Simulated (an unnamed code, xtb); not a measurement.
Species: C4H12Si, charge 0, multiplicity 1. SMILES: CC(C)(C)[SiH3]

Atoms: C1, C2, C3, C4, Si5, H6, H7, H8, H9, H10, H11, H12, H13, H14, H15, H16, H17. Bonds: C1-C2, C1-H6, C1-H7, C1-H8, C2-C3, C2-C4, C2-Si5, C3-H9, C3-H10, C3-H11, C4-H12, C4-H13, C4-H14, Si5-H15, Si5-H16, Si5-H17.

Optimised bond lengths (Å) and angles (degrees) at several levels: GFN-FF with xtb; GFN2-xTB with xtb; HF/def2-TZVP with the unnamed code; PBE/def2-TZVP with the unnamed code; r2SCAN/def2-TZVP with the unnamed code; B3LYP-D3(BJ)/def2-TZVP with the unnamed code; wB97X-V/def2-TZVP with the unnamed code.

```tsv
coordinate	GFN-FF	GFN2-xTB	HF/def2-TZVP	PBE/def2-TZVP	r2SCAN/def2-TZVP	B3LYP-D3(BJ)/def2-TZVP	wB97X-V/def2-TZVP
C1-C2	1.527	1.529	1.537	1.539	1.534	1.536	1.536
C1-H6	1.091	1.088	1.085	1.101	1.094	1.092	1.095
C1-H8	1.091	1.091	1.087	1.104	1.097	1.095	1.098
C2-Si5	1.917	1.917	1.900	1.909	1.894	1.897	1.892
Si5-H15	1.466	1.464	1.480	1.499	1.489	1.485	1.488
C2-C1-H6	110.9	110.9	111.8	111.9	111.8	111.7	111.7
C2-C1-H8	111.0	110.5	110.4	110.1	110.0	110.2	110.1
H6-C1-H7	107.9	108.2	107.8	107.9	108.0	107.9	108.0
H6-C1-H8	108.0	108.1	107.5	107.5	107.6	107.5	107.6
C1-C2-C3	111.2	108.8	109.4	109.8	109.6	109.6	109.5
```
